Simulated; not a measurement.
Harmonic frequencies (cm⁻¹) at PBE0-D4/def2-TZVP from the program: 350, 400, 408, 454, 550, 652, 787, 901, 987, 1998, 2201, 2211.

Question: Which molecule is it?
A. `[OH][Al]([OH])[SiH3]`
B. `[O]1[SiH2][GaH]1`
C. `[SiH3]C1BO1`
D. `[BH2][GeH]1[CH2][O]1`

Answer: B.

Wall times of runs on species here: PBE0-D4/def2-TZVP vibrational analysis (4 runs), 54 s to 3 min each. They ran on 2 threads of Arm Neoverse V1 or Intel Xeon at 2.6 GHz. Shared hosts; development build.
